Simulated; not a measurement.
Reactions of CH5InS (`C[S][InH2]`).

Gas-phase electronic energies from the program, PBE0-D4/def2-TZVP geometries. CBS: MP2 limit from def2 TZ/QZ plus the TZ coupled-cluster correction, frozen cores. This one scheme is used for every species. Double bonds are as drawn, so ΔE can hold a change between cis and trans. DFT in def2-TZVPP. def2 core potentials past Kr. For Ge, In outer-core shells are correlated without core-valence functions, which leaves a few kJ/mol of doubt a bond. Scalar relativity is left out up to krypton. One conformer a species, not always the lowest. Close contacts that the SMILES don't draw, and that count in the energies: S···B 2.08 Å in `B[SiH](F)S`; S···B 2.09 Å in `B[SiH](F)[S][InH2]`.

```tsv
reaction	ωB97X-V (kJ/mol)	HF/CBS(def2) (kJ/mol)	r2SCAN-D4 (kJ/mol)	CCSD(T)/CBS(def2) (kJ/mol)
`C[S][InH2]` + `[SiH3]N([SiH3])[Si]Cl` → `[SiH3][N]([SiH3])[InH2]` + `CS[Si]Cl`	66	74	60	57
`C[S][InH2]` + CH₃OH → `C[O][InH2]` + CH₃SH	53	57	56	56
`C[S][InH2]` + `C/C=C\CC` → `C/C=C(/C)CC` + `[SH][InH2]`	-34	-30	-33	-32
`C[S][InH2]` + `C[CH](F)[ZnH]` → `C[CH](F)[InH2]` + `C[S][ZnH]`	9	1	13	9
`C[S][InH2]` + `B[SiH](F)S` → `B[SiH](F)[S][InH2]` + CH₃SH	-39	-28	-40	-51
`C[S][InH2]` + `C[CH](C)[GeH]` → `C[CH](C)[InH2]` + `C[S][GeH]`	-9	1	-18	-11
`C[S][InH2]` + `NCN` → `CNCN` + `[SH][InH2]`	2	-1	5	8
`C[S][InH2]` + `C=COC(C)C` → `C=C[O][InH2]` + `CSC(C)C`	27	36	29	22
`C[S][InH2]` + `O[SiH3]` → `[SiH3][O][InH2]` + CH₃SH	28	22	34	30
`C[S][InH2]` + `[SiH3]N[SiH3]` → `[SiH3][N]([SiH3])[InH2]` + CH₃SH	52	63	56	46
```

Largest T1 diagnostic: 0.017, for `C[O][InH2]`.

Wall-clock times of runs on species here (5 to 18 atoms): PBE0-D4/def2-TZVPP single point (26 runs), 0.35 to 7 s each on 2 to 4 threads, plus one NVIDIA H100 GPU for 2 of the runs; PBE0-D4/def2-TZVP vibrational analysis (24 runs), 7.5 s to 10 min each on 2 to 4 threads, plus one NVIDIA H100 GPU for 2 of the runs. They ran on various AMD EPYC, Arm Neoverse and Intel Xeon processors (where recorded). Some hosts and some GPUs were shared with other jobs. The program was a development build.
